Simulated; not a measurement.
C5H5Tl, singlet, at a GFN2-xTB geometry of the parent state (such geometries of metal compounds can be far from the true shape) (core potentials on Tl); HF/def2-SVP run with an electronic-structure code.

Input for the program:
Input:
```yaml
crystal:
  periodic: [false, false, false]
  atoms:
    - {symbol: Tl, position_ang: [0.49955650, 0.05432898, -0.46385406]}
    - {symbol: C, position_ang: [-0.57076830, -1.21031528, 1.33460886]}
    - {symbol: C, position_ang: [-1.77067056, -1.01348084, 0.53804571]}
    - {symbol: C, position_ang: [-2.04537472, 0.32974821, 0.39952375]}
    - {symbol: C, position_ang: [-1.04926125, 1.12938587, 1.09332463]}
    - {symbol: C, position_ang: [-0.10995592, 0.16341922, 1.80270906]}
    - {symbol: H, position_ang: [-0.51638746, -2.06795827, 2.00917007]}
    - {symbol: H, position_ang: [-2.39607902, -1.82261880, 0.17164438]}
    - {symbol: H, position_ang: [-2.92084912, 0.74336513, -0.09297552]}
    - {symbol: H, position_ang: [-1.35954621, 2.05486012, 1.58399992]}
    - {symbol: H, position_ang: [0.00496998, 0.29916092, 2.89106764]}
basis:
  gaussian:
    orbitals: def2-SVP
hamiltonian:
  xc: hf
```

The log (banner, timings and long lists left out):

```
Functional definition: HF
1345 factors; integrals over basis functions are off by at most 1.6e-3 eV
mean field evaluation 1: about -9888.5457 eV, gradient 3.1e1 eV
mean field evaluation 2: about -9888.7122 eV, gradient 3.1e1 eV
mean field evaluation 4: about -9891.9232 eV, gradient 4.1e0 eV
mean field evaluation 8: about -9891.9883 eV, gradient 2.6e-1 eV
mean field -9891.98859219 eV, -363.5238757322 hartree, gradient 1.6e-5 eV, S^2 0.000000; 0 other end points of the search recorded, 0 dependent functions left out
reference -9891.98859219 eV, -363.5238757322 hartree; 28, 28 occupied and 93, 93 virtual orbitals, 1345 factors
Total energy: -9891.98859219 eV, -363.5238757322 hartree
```
